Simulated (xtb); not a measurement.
Input for xtb:
```
$ xtb mol.xyz --gfn 2 --alpb thf --json

# file mol.xyz
16

C     -2.76564113     0.24474505    -0.12444023
O     -1.68690838    -0.46492555    -0.68070261
C     -0.42665754    -0.18687962    -0.24039320
C      0.59851766    -0.92608697    -0.83281670
C      1.91010832    -0.72287747    -0.45941363
C      2.22421125     0.21857305     0.50911986
C      1.21089744     0.95130888     1.09673826
C     -0.11137104     0.75662985     0.73032410
H     -3.65698679    -0.13812627    -0.61922429
H     -2.84912455     0.07153434     0.95364028
H     -2.68159491     1.31998645    -0.31423270
H      0.33508288    -1.65380074    -1.58419238
H      2.69350327    -1.30170750    -0.92586391
H      3.25103115     0.37758850     0.80137780
H      1.44370153     1.68750866     1.85242260
H     -0.88073533     1.34394427     1.20698272
```

Q: What does this run give for the partial charges in atom order, dipole moment?

A: 
partial charges in atom order: C1 0.03, O2 -0.29, C3 0.14, C4 -0.06, C5 -0.03, C6 -0.05, C7 -0.04, C8 -0.07, H9 0.07, H10 0.05, H11 0.05, H12 0.05, H13 0.04, H14 0.04, H15 0.04, H16 0.04
dipole moment: 1.52 D
